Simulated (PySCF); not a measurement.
**trans-Si(OMe2)2Cl4: computed shieldings and shifts**

trans-Si(OMe2)2Cl4, C4H12Cl4O2Si, point group C1.

Geometry (Å), atoms numbered from 1 in this order:
```xyz
23

Si   -0.012   -0.067    0.003
O     0.226   -0.103    1.962
C    -0.425    0.827    2.829
C     1.310   -0.791    2.587
H    -1.288    1.230    2.293
H     0.270    1.636    3.096
H    -0.757    0.284    3.725
H     2.128   -0.087    2.798
H     0.936   -1.246    3.515
H     1.648   -1.570    1.897
O    -0.256   -0.078   -1.955
C     0.362    0.875   -2.820
C    -1.267   -0.851   -2.601
H     1.147    1.380   -2.251
H    -0.388    1.602   -3.163
H     0.801    0.335   -3.672
H    -2.109   -0.201   -2.878
H    -0.826   -1.319   -3.493
H    -1.596   -1.621   -1.898
Cl    2.131    0.017   -0.285
Cl   -2.155   -0.135    0.290
Cl   -0.085    2.098    0.021
Cl    0.062   -2.228   -0.019
```

GIAO calculations in PySCF on the PBE0-D3(BJ)/def2-SVP structure: isolated species, non-relativistic, equivalent atoms averaged; basis pcSseg-1.

(1) Give the isotropic shieldings (ppm) with PBE0, wB97X-D.

(2) And the chemical shifts, against references computed in the same way?

(3) Which part of the shielding of Cl20/Cl21/Cl22/Cl23 depends on the functional?

Results:

(1) 
```
                                     atoms                       environment   PBE0  wB97X-D
                       Cl20/Cl21/Cl22/Cl23             chlorine bonded to Si    666      678
                                       Si1       silicon bonded to 4 Cl, 2 O  458.7    462.3
                                    O2/O11          oxygen bonded to 2 C, Si  269.3    273.1
                             C3/C4/C12/C13           carbon bonded to O, 3 H  121.2    121.0
H5/H6/H7/H8/H9/H10/H14/H15/H16/H17/H18/H19  hydrogen on a carbon bonded to O  27.40    27.52
                        HOMO–LUMO gap (eV)                                 –   6.80    10.46
```

(2) 
```csv
atoms,"nucleus, reference",PBE0,wB97X-D
Cl20/Cl21/Cl22/Cl23,"35Cl, HCl",278,261
Si1,"29Si, TMS",-106.7,-109.4
O2/O11,"17O, H2O",65.3,60.1
C3/C4/C12/C13,"13C, TMS",63.2,63.5
H5/H6/H7/H8/H9/H10/H14/H15/H16/H17/H18/H19,"1H, TMS",3.87,3.86
```

(3) Diamagnetic: PBE0 1151, wB97X-D 1152 ppm; paramagnetic: PBE0 -485, wB97X-D -474 ppm. The diamagnetic part, set mainly by inner electrons, hardly moves; the paramagnetic part goes with low-lying magnetically allowed excitations and carries the spread.

The averaged H atoms aren't alike in the static structure (σ from 26 to 28 ppm); the average presumes fast exchange among these sites. Experimental scales use liquid or dissolved standards, which lie at an offset from isolated H2O (liquid H2O: subtract about 36 ppm).

Wall time of the runs with 23 atoms in the input: PBE0/pcSseg-1 NMR shielding, 91 s; wB97X-D/pcSseg-1 NMR shielding, 99 s. They ran on 2 threads of Intel Xeon Platinum 8259CL. The times give a sense of scale, and aren't a controlled comparison. The hosts were shared, so the times are rough.
